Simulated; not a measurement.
All-electron atom: No XLVI in [Kr] 4d10 4f11.

All-electron calculation, Dirac Kohn-Sham, LB94 model potential, spin-unpolarised, spherical densities, finite nucleus; open shells fill j = l - 1/2 first; Fermi nuclear charge, rms radius 5.9 fm (estimated from 0.836 A^(1/3) + 0.57 fm). Program: a radial shooting solver on a logarithmic mesh with Libxc functionals.

Energy parts (eV):
kinetic: 1274670.29
electron-nucleus: -2471240.07
Hartree: 242490.45
(The LB94 potential has no energy functional, so no total or exchange-correlation energy is given.)

Orbitals (lengths in bohr, moments of r in powers of bohr; r(max) is where P^2 peaks):
| orbital | occ. | eigenvalue (eV) | <1/r> | <r> | r(max) | small-component weight |
|---|---|---|---|---|---|---|
| 1s1/2 | 2 | -151781.2 | 149.6 | 0.01161 | 0.006629 | 1.63e-01 |
| 2s1/2 | 2 | -31031.86 | 38.87 | 0.04774 | 0.04108 | 3.93e-02 |
| 2p1/2 | 2 | -30171.14 | 39.06 | 0.03793 | 0.02822 | 3.97e-02 |
| 2p3/2 | 4 | -23631.78 | 25.77 | 0.04962 | 0.03859 | 3.19e-02 |
| 3s1/2 | 2 | -9409.135 | 13.97 | 0.1248 | 0.1167 | 1.38e-02 |
| 3p1/2 | 2 | -9000.103 | 13.93 | 0.1162 | 0.1070 | 1.38e-02 |
| 3p3/2 | 4 | -7443.934 | 10.40 | 0.1368 | 0.1272 | 1.15e-02 |
| 3d3/2 | 4 | -6796.548 | 10.31 | 0.1172 | 0.09689 | 1.14e-02 |
| 3d5/2 | 6 | -6501.162 | 9.681 | 0.1231 | 0.1021 | 1.09e-02 |
| 4s1/2 | 2 | -3749.826 | 6.118 | 0.2646 | 0.2560 | 5.41e-03 |
| 4p1/2 | 2 | -3557.504 | 6.040 | 0.2603 | 0.2504 | 5.34e-03 |
| 4p3/2 | 4 | -3108.710 | 4.825 | 0.2965 | 0.2868 | 4.48e-03 |
| 4d3/2 | 4 | -2804.083 | 4.685 | 0.2868 | 0.2719 | 4.30e-03 |
| 4d5/2 | 6 | -2722.486 | 4.466 | 0.2966 | 0.2816 | 4.11e-03 |
| 4f5/2 | 6 | -2331.393 | 4.278 | 0.2724 | 0.2294 | 3.81e-03 |
| 4f7/2 | 5 | -2306.952 | 4.197 | 0.2768 | 0.2335 | 3.73e-03 |

The highest occupied level is 4f7/2 at -2307.0 eV. Summed over all electrons, <r^2> = 2.988 bohr^2, which gives a Langevin (diamagnetic) susceptibility term of -2.37 x 10^-6 cm^3/mol.

The run behind this took 0.12 s (wall time) on one thread (processor not recorded).
